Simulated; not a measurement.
Reactions of C$_{9}$H$_{20}$ (`CCC(C(C)C)C(C)C`).

Calculated with an electronic-structure code (gas phase, PBE0-D4/def2-TZVP geometries, no zero-point term in ΔE). CCSD(T)/CBS is the MP2 limit (def2-TZVPP, def2-QZVPP) plus CCSD(T) − MP2 in def2-TZVPP, frozen cores. This one scheme is used for every species. Functionals use def2-TZVPP. def2 core potentials past Kr. For W outer-core shells are correlated without core-valence functions, which leaves a few kJ/mol of doubt a bond. Each species was taken in one conformer, which may not be the lowest.

```csv
reaction,MP2/CBS(def2) (eV),CCSD/CBS(def2) (eV),B2PLYP (eV),ωB97M-V (eV)
`CCC(C(C)C)C(C)C` + `C[SiH](N)N` → `CN[SiH](C)N` + `CC(C)C(C)C(C)C`,0.45,0.41,0.36,0.40
`CCC(C(C)C)C(C)C` → `CC(C)C(C)(C)C(C)C`,-0.07,-0.01,0.03,-0.02
`CCC(C(C)C)C(C)C` → `CC(C)(C)CC(C)(C)C`,-0.11,-0.06,-0.04,-0.06
`CCC(C(C)C)C(C)C` → `CCCCCC(C)(C)C`,-0.12,-0.15,-0.17,-0.12
`CCC(C(C)C)C(C)C` + `CC` → `CCC(CC)C(C)C` + `CCC`,-0.01,-0.04,-0.07,-0.02
`CCC(C(C)C)C(C)C` + H₂ → `CC(C)CC(C)C` + `CC`,-0.67,-0.82,-0.94,-0.76
`CCC(C(C)C)C(C)C` → `CC(C)C(C)C(C)(C)C`,-0.08,-0.03,-0.01,-0.04
`CCC(C(C)C)C(C)C` + `[NH2][Al]([F])[F]` → `CC(C)[NH][Al]([F])[F]` + `CCCC(C)C`,0.28,0.18,0.07,0.18
`CCC(C(C)C)C(C)C` + `[SiH]S` → `CS[SiH]` + `CCC(CC)C(C)C`,0.03,0.04,-0.02,0.05
`CCC(C(C)C)C(C)C` + `[NH]=[W](=[NH])([OH])[Cl]` → `C[O][W](=[NH])(=[NH])[Cl]` + `CCC(CC)C(C)C`,0.51,0.45,0.35,0.46
```

(1) Give the CCSD(T)/CBS values in the same order. (Estimate.)

Largest T1 diagnostic: 0.020, for `[NH]=[W](=[NH])([OH])[Cl]`.

Results:

(1) The calculation gave: 0.42, -0.03, -0.08, -0.13, -0.02, -0.74, -0.05, 0.22, 0.04, 0.46 eV.

Wall times of runs on species here (2 to 29 atoms): PBE0-D4/def2-TZVPP single point (20 runs), 0.05 to 13 s each on 2 to 6 threads, plus one NVIDIA H100 GPU for 11 of the runs; CCSD(T)/def2-TZVPP single point (20 runs), 0.1 s to 14 min each on 2 to 6 threads, plus one NVIDIA H100 GPU for 11 of the runs. They ran on various AMD EPYC and Arm Neoverse processors (where recorded). Some hosts and some GPUs were shared, so the times are rough. The program was a development build.
